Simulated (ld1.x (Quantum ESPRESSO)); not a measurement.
**Configuration tests for Pa (TM)**

* Element: protactinium
* Generator: ld1.x (Quantum ESPRESSO) 7.5
* Type: norm-conserving Troullier–Martins (Kleinman–Bylander form)
* Functional: PBEsol
* Relativity: scalar-relativistic
* Frozen core: [Rn]
* Valence charge: 5
* Reference configuration: 5f2 6d1 7s2 7p0
* Partial waves: 7p (bound, empty): rc 3.65 bohr; 6d (bound): rc 2.55 bohr; 5f (bound): rc 1.10 bohr; 7s (bound): rc 3.45 bohr
* Local potential: the s channel
* Core correction: a·sin(br)/r model core inside 0.80 bohr

Energies are relative to the spin-unpolarised reference configuration 5f2 6d1 7s2 7p0; without spin polarisation the order of configurations can differ from experiment.

```
valence configuration  charge  ΔE all-electron (eV)  error AE − PS (meV)
      5f2 6d1 7s1 7p0      +1                 6.628                  -13
      5f2 6d1 7s0 7p0      +2                18.440                  -84
      5f2 6d0 7s0 7p0      +3                36.292                 -344
      5f2 6d0 7s2 7p1       0                 1.632                  -41
    5f2 6d1 7s1.5 7p0    +0.5                 2.692                 -3.2
      5f2 6d2 7s1 7p0       0                 1.874                  -22
      5f2 6d1 7s0 7p2       0                 6.423                  -31
```

Run time: the run behind this took 1.8 s of wall time on one thread (processor not recorded).
